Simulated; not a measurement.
`B[N](C)[GeH3]` + `CO[SiH2]S` → `CO[SiH2][S][GeH3]` + `BNC`  (ligand exchange at a Ge–N bond)

Isolated molecules relaxed with PBE0-D4/def2-TZVP; ΔE leaves out vibrations. CCSD(T)/CBS adds triple-zeta CCSD(T) − MP2 to the extrapolated MP2 energy (def2 sets, frozen cores). This one scheme is used for every species. Functionals use def2-TZVPP. B3LYP here is the variant with VWN-RPA as its local correlation; programs differ in this. For Ge outer-core shells are correlated without core-valence functions, which leaves a few kJ/mol of doubt a bond. Scalar relativity is left out up to krypton. One conformer a species, not always the lowest.

| level | ΔE (kJ/mol) |
| --- | --- |
| ωB97X-V | -56.6 |
| PBE | -62.1 |
| B3LYP | -57.2 |
| HF/def2-TZVPP | -56.1 |
| SCS-MP2/def2-TZVPP | -49.9 |
| HF/def2-QZVPP | -55.4 |
| MP2/def2-QZVPP | -54.5 |
| SCS-MP2/def2-QZVPP | -52.0 |

Q: What does CCSD(T)/CBS give? (Best estimate.)

A: Computed: -54.5 kJ/mol. The listed levels differ from it by -2.1, -7.6, -2.7, -1.6, 4.6, -0.9, 0.0, 2.5 kJ/mol.

Largest T1 diagnostic among the species: 0.013.

In def2-TZVPP, CCSD(T) changes the Hartree–Fock value by +5.6 kJ/mol (the triples alone add −0.1 kJ/mol) and MP2 changes it by +3.7 kJ/mol.

CCSD(T)/CBS has its own doubt, a few kJ/mol and more with outer-core shells, so smaller differences from it don't rank the levels.

Wall-clock times of runs on species here (9 to 13 atoms): PBE0-D4/def2-TZVPP single point (4 runs), 0.85 to 4.4 s each on 2 to 4 threads, plus one NVIDIA H100 GPU for one of the runs; PBE0-D4/def2-TZVP vibrational analysis (3 runs), 28 to 63 s each on 2 to 4 threads, plus one NVIDIA H100 GPU for 2 of the runs. They ran on AMD EPYC 7R13 or Arm Neoverse V2. The hosts and some GPUs were shared, so the times are rough. The program was a development build.
